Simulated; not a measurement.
Species: Pm2+. Configuration: [Xe] 4f4 5d1 (not the ground configuration).

Calculated with a radial shooting solver on a logarithmic mesh with Libxc functionals: scalar-relativistic Kohn-Sham, LDA (Slater exchange, VWN5 correlation), spin-unpolarised, spherical densities, point nucleus.

Energy parts (eV):
| part | energy |
|---|---|
| total | -272461.42 |
| kinetic | 290558.31 |
| electron-nucleus | -661549.74 |
| Hartree | 104541.58 |
| exchange-correlation | -6011.57 |

Orbitals (lengths in bohr, moments of r in powers of bohr; r(max) is where P^2 peaks):
\begin{tabular}{lrrr}
orbital & occ. & eigenvalue (eV) & r(max) \\ \hline
1s & 2 & -44999.81 & 0.01480 \\
2s & 2 & -7334.357 & 0.08387 \\
2p & 6 & -6554.832 & 0.06763 \\
3s & 2 & -1615.404 & 0.2389 \\
3p & 6 & -1370.636 & 0.2340 \\
3d & 10 & -1034.302 & 0.1917 \\
4s & 2 & -337.0026 & 0.5517 \\
4p & 6 & -256.4741 & 0.5756 \\
4d & 10 & -142.6603 & 0.6013 \\
5s & 2 & -58.7638 & 1.273 \\
5p & 6 & -38.7746 & 1.437 \\
4f & 4 & -21.1212 & 0.6262 \\
5d & 1 & -15.3040 & 1.978 \\
\end{tabular}

The highest occupied level is 5d at -15.304 eV. Summed over all electrons, <r^2> = 44.56 bohr^2, which gives a Langevin (diamagnetic) susceptibility term of -35.3 x 10^-6 cm^3/mol.

Time and hardware: the calculation behind this took 0.14 s of wall time on one thread (processor not recorded).
